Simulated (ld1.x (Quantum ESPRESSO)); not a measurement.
Building the PAW potential for Cr (LDA (PZ), scalar-relativistic).

- Element: chromium
- Generator: ld1.x (Quantum ESPRESSO) 7.5
- Type: PAW
- Functional: LDA (PZ)
- Relativity: scalar-relativistic
- Frozen core: [Ar]
- Valence charge: 6
- Reference configuration: 3d6 4s0 4p0
- Partial waves: 4s (bound, empty): rcut 1.95, rcutus 2.30 bohr; 4s channel at 0.1 Ry: rcut 1.95, rcutus 2.30 bohr; 4p (bound, empty): rcut 3.10, rcutus 3.70 bohr; 4p channel at 0.65 Ry: rcut 3.10, rcutus 3.70 bohr; 3d (bound): rcut 1.15, rcutus 1.55 bohr; 3d channel at 1.2 Ry: rcut 1.15, rcutus 1.55 bohr
- Local potential: all-electron potential smoothed inside 2.50 bohr (lloc = -1)
- Core correction: Bessel-smoothed model core inside 1.20 bohr
- Augmentation charge: BESSEL, radius 0.95 bohr

(1) Is the overlap operator S = 1 + Σ q|β⟩⟨β| positive definite (Bessel basis up to 400 Ry)?

## Answers

(1) No: its lowest eigenvalue is -0.005, in the s channel, so the generalised eigenproblem breaks down once the basis is large enough.

Test run stopped at test 1 of 9 (negative rho).

The ghost test of this file was not conclusive. Its overlap operator is not positive definite in a basis up to 400 Ry (lowest eigenvalue s -0.0049), so the file is unfit for use: the generalised eigenproblem breaks down once the basis is large enough, and its test numbers describe a broken file.

Timing: the run behind this took 1.3 s (wall time) on one thread (processor not recorded).
